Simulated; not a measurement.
Input:

Input:
```yaml
crystal:
  periodic: [false, false, false]
  atoms:
    - {symbol: Ge, position_ang: [0.01877762, -0.03491316, -0.79543532]}
    - {symbol: H, position_ang: [-0.09806141, 0.03173990, 0.82956024]}
basis:
  gaussian:
    orbitals: def2-TZVP
hamiltonian:
  xc: b3lyp
  dispersion: d3bj
total_charge: 1
relax: {f_tol: 0.002, max_steps: 150}
```

Question: What final total energy does it print?

Answer: -2077.29236 Eh (B3LYP-D3(BJ)/def2-TZVP). The basis has 54 functions.
